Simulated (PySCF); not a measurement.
## Electron correlation in Cf⁸⁰⁺ (californium, charge +80)

[Ar], closed-shell 1S. Calculation: PySCF 2.14, in an even-tempered Gaussian basis (16 s from 30 bohr⁻², ratio 2.5; 10 p from 38 bohr⁻², ratio 2.5; 4 d from 150 bohr⁻², ratio 2.7; 4 f from 230 bohr⁻², ratio 2.7); no relativity, point nucleus. Frozen: 1s2; 16 electrons correlated; the 17 highest virtual orbitals of each spin left out.

| level | correlation energy (mhartree) |
| --- | --- |
| CCSD | -647.82 |
| (T) | -0.51 |
| CCSD(T) | -648.33 |

Diagnostics: T1 = 9.9e-05, D1 = 0.0002, largest double amplitude 0.010.

A non-relativistic calculation at this Z misses sizeable relativistic shifts.

Cost of the coupled-cluster step: about 9 core-seconds, for 16 correlated electrons.

Iterations:

```
CC2 = 0
CCSD nocc = 8, nmo = 76
frozen orbitals [0, 77, 78, 79, 80, 81, 82, 83, 84, 85, 86, 87, 88, 89, 90, 91, 92, 93]
max_cycle = 100
direct = 0
conv_tol = 1e-08
conv_tol_normt = 1e-06
diis_space = 8
diis_start_cycle = 0
Init t2, MP2 energy = -21769.0053942977  E_corr(MP2) -0.638742244143223
Init E_corr(CCSD) = -0.638742244143233
cycle = 1  E_corr(CCSD) = -0.646782563316826  dE = -0.00804031917  norm(t1,t2) = 0.00226709
cycle = 2  E_corr(CCSD) = -0.647716093370827  dE = -0.000933530054  norm(t1,t2) = 0.00026073
cycle = 3  E_corr(CCSD) = -0.647819639582646  dE = -0.000103546212  norm(t1,t2) = 3.12276e-05
cycle = 4  E_corr(CCSD) = -0.647818656863104  dE = 9.82719542e-07  norm(t1,t2) = 5.56982e-07
cycle = 5  E_corr(CCSD) = -0.647818632336951  dE = 2.45261527e-08  norm(t1,t2) = 1.26545e-08
cycle = 6  E_corr(CCSD) = -0.647818625016806  dE = 7.32014582e-09  norm(t1,t2) = 6.21692e-09
CCSD converged
E(CCSD) = -21769.0144706786  E_corr = -0.6478186250168056
CCSD(T) correction = -0.000505867340510729
```

At this charge a non-relativistic calculation is a model, useful for the Z dependence of the correlation energy.
